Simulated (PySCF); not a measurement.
Isomers of C3H5N. All species are isolated molecules in the gas phase. One relaxed conformer stands for each flexible species; it need not be the lowest. Strings in code marks are SMILES.

The S1 excitation (TDA) from two functionals at the same geometries (PBE0-D4/def2-TZVP), both in PySCF: PBE-D3(BJ)/def2-TZVP and B3LYP-D3(BJ)/def2-TZVP. B3LYP has the VWN-RPA correlation part, as in Gaussian. Excitations are Tamm–Dancoff values on a coarser integration grid. The basis has no diffuse functions, so Rydberg states are missing or too high.

```
species      PBE-D3(BJ)/def2-TZVP (eV)
-----------  -------------------------
`C(=NC)=C`                        4.71
`C1=C(C1)N`                       4.97
`CC#CN`                           5.03
`C=C=CN`                          4.09
`C(=N)=CC`                        4.39
`C#CCN`                           5.82
`C#CNC`                           5.00
`N=C1CC1`                         4.67
`CCC#N`                           7.60
`C1=CC1N`                         4.24
```

Problem. What does B3LYP-D3(BJ)/def2-TZVP give for each?

Solution. 
- `C(=NC)=C`: 4.79
- `C1=C(C1)N`: 5.30
- `CC#CN`: 5.35
- `C=C=CN`: 4.34
- `C(=N)=CC`: 4.50
- `C#CCN`: 6.33
- `C#CNC`: 5.25
- `N=C1CC1`: 4.88
- `CCC#N`: 7.73
- `C1=CC1N`: 4.85
Over these rows, drawn at random from the members with no instability flagged (it was tested for open shells, ions and some series alone), PBE minus B3LYP-D3(BJ): mean -0.28 eV, from -0.61 eV to -0.08 eV.
